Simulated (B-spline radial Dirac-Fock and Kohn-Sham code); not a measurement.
## Magnetic form factor of the 4d shell of Bk⁵⁶⁺

System: the Bk⁵⁶⁺ ion in the configuration [Kr] 4d5.

Model: configuration-average Dirac-Fock orbitals. Program: a radial atomic solver. ⟨j_K⟩ is the integral of the 4d radial density with the spherical Bessel function j_K(4πsr), s = sin θ/λ.

```tsv
s (Å⁻¹)	⟨j0⟩	⟨j2⟩	⟨j4⟩
0	1.0000	0.0000	0.0000
0.05	0.9983	0.0007	0.0000
0.1	0.9931	0.0028	0.0000
0.15	0.9844	0.0062	0.0000
0.2	0.9725	0.0109	0.0000
0.25	0.9573	0.0169	0.0001
0.3	0.9390	0.0241	0.0002
0.35	0.9178	0.0323	0.0004
0.4	0.8939	0.0416	0.0007
0.45	0.8674	0.0516	0.0010
0.5	0.8386	0.0624	0.0015
0.6	0.7751	0.0857	0.0031
0.7	0.7054	0.1103	0.0054
0.8	0.6317	0.1350	0.0088
0.9	0.5561	0.1587	0.0132
1	0.4808	0.1804	0.0188
1.1	0.4076	0.1993	0.0256
1.2	0.3381	0.2147	0.0335
1.4	0.2155	0.2332	0.0519
1.6	0.1199	0.2345	0.0722
```

Radial moments of the shell: ⟨r²⟩ = 0.09446, ⟨r⁴⟩ = 0.01301, ⟨r⁶⟩ = 0.002341 in powers of bohr.

Values without a named source are computed, but for edge energies of neutral atoms, which are taken from tables.
